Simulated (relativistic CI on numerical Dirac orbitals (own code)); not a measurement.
Radial Dirac CI calculation of Th+.

Command:

```sh
python run_levels.py task.json out
```

Input:

```
atom Th  Z=90  charge=1  electrons=89
nucleus A=232  rms_radius_fm=5.7848
hamiltonian dirac-coulomb  breit=on  qed=on  c_scale=1
orbitals kli  potential=per-configuration
slater_scale 1
correlation none
mixing on
grid step=0.0125 r_max=161.8
scf mixing=0.4 start=green max_iterations=150 tolerance=2e-08 node_fill=0.05
configurations
  [Rn] 6d 7s2
  [Rn] 6d2 7s
  [Rn] 6d3
  [Rn] 5f 6d2
  [Rn] 6d 7s 7p
end
```

Output:

```
SCF 1: [Rn] 6d 7s2
 iter      energy (Ha)   residual   last orbital (Ha)
    1    -26486.227231   2.11e+00     -0.47811
    2    -26507.419028   8.98e-01     -0.40726
    3    -26509.936769   3.44e-01     -0.44236
    4    -26510.246248   6.26e-02     -0.48336
    5    -26510.250064   3.71e-02     -0.48633
    6    -26510.251784   1.58e-03     -0.49060
    7    -26510.251848   8.09e-04     -0.49097
    8    -26510.251930   7.87e-05     -0.49149
    9    -26510.251922   1.24e-05     -0.49149
   10    -26510.251921   2.46e-06     -0.49151
   11    -26510.251921   4.45e-07     -0.49151
   12    -26510.251921   1.37e-07     -0.49151
   13    -26510.251921   2.34e-08     -0.49151
   14    -26510.251921   9.92e-09     -0.49151
SCF 2: [Rn] 6d2 7s
 iter      energy (Ha)   residual   last orbital (Ha)
    1    -26486.005116   2.11e+00     -0.47811
    2    -26507.422089   8.97e-01     -0.39889
    3    -26509.925508   3.44e-01     -0.42361
    4    -26510.234100   6.43e-02     -0.45479
    5    -26510.239257   2.77e-02     -0.45605
    6    -26510.240891   1.78e-03     -0.45679
    7    -26510.241067   3.90e-04     -0.45721
    8    -26510.241119   4.73e-05     -0.45733
    9    -26510.241118   4.59e-06     -0.45735
   10    -26510.241118   7.88e-07     -0.45736
   11    -26510.241118   3.88e-07     -0.45736
   12    -26510.241118   1.27e-08     -0.45736
SCF 3: [Rn] 6d3
 iter      energy (Ha)   residual   last orbital (Ha)
    1    -26485.733947   2.12e+00     -0.48163
    2    -26507.399672   8.97e-01     -0.33494
    3    -26509.890288   3.42e-01     -0.35233
    4    -26510.194965   6.03e-02     -0.38490
    5    -26510.199187   1.20e-02     -0.37419
    6    -26510.202858   8.46e-03     -0.37729
    7    -26510.202070   2.97e-04     -0.37621
    8    -26510.202116   9.84e-06     -0.37622
    9    -26510.202116   1.63e-05     -0.37623
   10    -26510.202118   1.51e-07     -0.37623
   11    -26510.202118   1.52e-08     -0.37623
SCF 4: [Rn] 5f 6d2
 iter      energy (Ha)   residual   last orbital (Ha)
    1    -26484.284804   2.20e+00     -0.48163
    2    -26507.428420   8.86e-01     -0.31551
    3    -26509.773382   3.67e-01     -0.35079
    4    -26510.127796   8.26e-02     -0.38704
    5    -26510.133194   6.34e-02     -0.38987
    6    -26510.141398   2.81e-03     -0.40292
    7    -26510.141386   3.06e-03     -0.40259
    8    -26510.141452   1.50e-04     -0.40682
    9    -26510.141451   1.35e-04     -0.40684
   10    -26510.141437   7.04e-06     -0.40706
   11    -26510.141437   4.93e-06     -0.40706
   12    -26510.141437   6.54e-07     -0.40706
   13    -26510.141437   1.96e-07     -0.40706
   14    -26510.141437   7.36e-08     -0.40706
   15    -26510.141437   1.11e-08     -0.40706
SCF 5: [Rn] 6d 7s 7p
 iter      energy (Ha)   residual   last orbital (Ha)
    1    -26486.179886   2.11e+00     -0.30373
    2    -26507.293314   9.00e-01     -0.27570
    3    -26509.843371   3.29e-01     -0.28230
    4    -26510.130438   5.16e-02     -0.29350
    5    -26510.130086   1.60e-02     -0.28963
    6    -26510.134319   5.53e-03     -0.29034
    7    -26510.133853   3.11e-04     -0.29018
    8    -26510.133903   4.51e-05     -0.29018
    9    -26510.133903   3.05e-05     -0.29018
   10    -26510.133899   2.12e-07     -0.29018
   11    -26510.133899   1.07e-08     -0.29018
orbital energies (Ha): 5d3/2 -3.8091  5d5/2 -3.5622  6s -2.0331  6p1/2 -1.4307  6p3/2 -1.1452  6d3/2 -0.4740  6d5/2 -0.4525  7s -0.4915
configuration averages (Ha): Dirac-Coulomb, Breit, QED
  6d 7s2                      -26510.251921   34.664152   24.279897
  6d2 7s                      -26510.241118   34.663586   24.279122
  6d3                         -26510.202118   34.663060   24.278393
  6d2 5f                      -26510.141437   34.660052   24.277850
  6d 7s 7p                    -26510.133899   34.664217   24.279380
levels: no., configuration, term, J, E (cm-1), weight
   1 6d 7s2                 2D   3/2              0.0  0.35
   2 6d2 7s                 4F   5/2           1610.3  0.66
   3 6d2 7s                 4F   3/2           1788.4  0.66
   4 6d 7s2                 2D   5/2           3180.6  0.35
   5 6d2 7s                 4F   7/2           3480.8  0.99
   6 6d2 7s                 4F   9/2           5207.6  0.98
   7 6d3                    2P   1/2           8571.5  0.45
   8 6d3                    4F   3/2           9265.1  0.43
   9 6d2 7s                 4P   1/2           9389.0  0.83
  10 6d3                    4F   3/2           9532.6  0.52
  11 6d2 7s                 4P   3/2          10043.5  0.76
  12 6d3                    4F   5/2          10391.7  0.96
  13 6d2 7s                 4P   5/2          10720.4  0.93
  14 6d3                    4F   7/2          11424.8  0.79
lowest total energy -26451.354186 Ha
end: converged
```

With so few configurations and no correlation, terms lie too far apart (by 10 to 50 % or more near neutrality), their order can be wrong, and levels of other configurations are missing. Levels that differ in their count of f electrons can be misplaced by tens of thousands of cm⁻¹.
